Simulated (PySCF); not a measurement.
PySCF was given this input:
```python
from pyscf import gto, scf, dft

mol = gto.M(
    atom='''
C    -0.15812136    0.84949158    0.00022359
C     0.97259348    1.42818972    0.01535444
Cl   -0.33990486   -0.95740851   -0.00651845
H    -1.13412407    1.30084788   -0.01044600
H     2.02567392    1.30900905    0.02779152
''',
    basis='sto-3g',
    spin=1,
    verbose=4,
)

mf = dft.UKS(mol)
mf.xc = 'pbe0'
mf.kernel()
```

**Question.** What Mulliken (on the basis functions themselves) charges in atom order does PBE0/STO-3G run with PySCF give?

**Answer.** C1 -0.08, C2 -0.04, Cl3 -0.13, H4 0.13, H5 0.13

**Question.** Predict the <S^2> from PBE0/STO-3G.

**Answer.** 0.770

**Question.** What is the computed HOMO energy (PBE0/STO-3G)?

**Answer.** -5.97 eV

**Question.** Estimate the total energy that PBE0/STO-3G returns for this input.

**Answer.** -531.3007 Eh

**Question.** What dipole moment does PBE0/STO-3G give?

**Answer.** 1.90 D

These values belong to the state on which the SCF converged, which isn't shown to be the lowest.
